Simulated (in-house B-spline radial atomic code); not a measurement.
Removal energies of one electron outside the [Rn] 5f14 core along the 101-electron series, with the parts due to correlation (partial-wave tail included) and to Breit and QED terms, both contained in the total; recoil is left out. Computed with a B-spline radial code for spherical atoms: frozen-core Dirac-Hartree-Fock with a screened correlation potential.

For ions that NIST doesn't list, the configuration is carried over from the isoelectronic series.

```csv
ion,Z,removal energy of 6d3/2 (eV),correlation part of 6d3/2 (eV),Breit and QED part of 6d3/2 (eV),removal energy of 6d5/2 (eV),correlation part of 6d5/2 (eV),Breit and QED part of 6d5/2 (eV)
No+,102,9.3379,1.1389,0.0011557,9.0075,0.93513,0.0022927
Lr2+,103,19.589,1.425,0.0015715,18.861,1.1802,0.0063662
Rf3+,104,31.567,1.5745,-0.00067865,30.42,1.3146,0.0083753
Db4+,105,44.957,1.6782,-0.0049742,43.369,1.4094,0.0086845
Sg5+,106,59.606,1.7607,-0.010922,57.552,1.4848,0.0076143
Bh6+,107,75.422,1.8315,-0.018319,72.876,1.5489,0.0053503
Hs7+,108,92.344,1.895,-0.027049,89.276,1.6054,0.0019987
Mt8+,109,110.33,1.9535,-0.037051,106.71,1.6564,-0.0023761
Ds9+,110,129.34,2.0084,-0.048292,125.13,1.7034,-0.0077357
Rg10+,111,149.34,2.0608,-0.060749,144.52,1.747,-0.014054
Cn11+,112,170.33,2.1111,-0.074429,164.85,1.7879,-0.021334
Fl13+,114,215.16,2.2076,-0.10548,208.27,1.8633,-0.038756
Mc14+,115,238.98,2.2544,-0.12288,231.32,1.8984,-0.048916
Lv15+,116,263.72,2.3005,-0.14158,255.26,1.932,-0.060073
Ts16+,117,289.37,2.3462,-0.16156,280.07,1.9643,-0.072207
Og17+,118,315.92,2.3917,-0.1829,305.73,1.9955,-0.085381
```

Run times: 16 timed runs behind this needed 4.8 to 12 min of wall time each (median 7.7 min), on one thread (processor not recorded).
